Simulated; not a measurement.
Geometry optimisation, UKS PBE/STO-3G.

The input (input.yaml):

```yaml
crystal:
  periodic: [false, false, false]
  atoms:
    - { symbol: C, position_ang: [-0.8331, 0.4069, 0.8145] }
    - { symbol: "N", position_ang: [-0.7877, -0.8351, 0.924] }
    - { symbol: C, position_ang: [0.2172, -1.3332, -0.0497] }
    - { symbol: O, position_ang: [0.9882, -0.3543, -0.8788] }
    - { symbol: Si, position_ang: [0.278, 1.1249, -0.5041] }
    - { symbol: H, position_ang: [-1.5699, 1.0885, 1.3916] }
    - { symbol: H, position_ang: [-0.1974, -2.0696, -0.6913] }
    - { symbol: H, position_ang: [1.76426, -0.89933, -1.16301] }
    - { symbol: H, position_ang: [1.3364, 2.0378, 0.1044] }
    - { symbol: H, position_ang: [-0.4111, 1.7256, -1.6381] }
magnetization:
  spin_polarized: true
basis:
  gaussian: { orbitals: STO-3G }
hamiltonian:
  xc: pbe
relax:
  f_tol: 0.02
  max_steps: 50
```

Command:

```bash
$ dft run input.yaml --threads 1 --pin off --max-ram 2048MiB --backend cpu --events-out ev --progress --plain --runs-dir out
```

Problem. Where does it end, and by what steps?

Solution. The forces met the threshold. Limits of this set-up: minimal basis. After 11 steps the energy has fallen by 2.503 eV; H8 moved furthest, 0.48 Å. The start is strongly strained (largest force component 10 eV/Å).

```json
{"step": "0", "energy less start (eV)": "0.0000", "largest force component (eV/Å)": "10.405", "accepted": "yes"}
{"step": "1", "energy less start (eV)": "-1.7359", "largest force component (eV/Å)": "2.285", "accepted": "yes"}
{"step": "2", "energy less start (eV)": "-1.9942", "largest force component (eV/Å)": "1.829", "accepted": "yes"}
{"step": "3", "energy less start (eV)": "-2.3893", "largest force component (eV/Å)": "0.821", "accepted": "yes"}
{"step": "4", "energy less start (eV)": "-2.3916", "largest force component (eV/Å)": "2.646", "accepted": "yes"}
{"step": "5", "energy less start (eV)": "-2.4691", "largest force component (eV/Å)": "0.609", "accepted": "yes"}
{"step": "6", "energy less start (eV)": "-2.3840", "largest force component (eV/Å)": "0.946", "accepted": "no"}
{"step": "7", "energy less start (eV)": "-2.4985", "largest force component (eV/Å)": "0.202", "accepted": "yes"}
{"step": "8", "energy less start (eV)": "-2.5014", "largest force component (eV/Å)": "0.086", "accepted": "yes"}
{"step": "9", "energy less start (eV)": "-2.5022", "largest force component (eV/Å)": "0.037", "accepted": "yes"}
{"step": "10", "energy less start (eV)": "-2.5024", "largest force component (eV/Å)": "0.028", "accepted": "yes"}
{"step": "11", "energy less start (eV)": "-2.5025", "largest force component (eV/Å)": "0.016", "accepted": "yes"}
```

```xyz
10
Properties=species:S:1:pos:R:3
C -0.894 0.486 0.769
N -0.760 -0.868 0.803
C 0.194 -1.489 0.068
O 0.753 -0.407 -1.076
Si 0.225 1.225 -0.478
H -1.569 0.990 1.474
H -0.149 -2.356 -0.548
H 1.771 -0.469 -0.951
H 1.506 1.836 -0.107
H -0.291 1.944 -1.645
```

Whether the end is a true minimum wasn't checked by a vibrational analysis.

The run took 67 s on 1 thread of Intel(R) Xeon(R) Platinum 8175M CPU @ 2.50GHz (Skylake/Cascade Lake), on a shared host, peak memory 0.19 GiB.
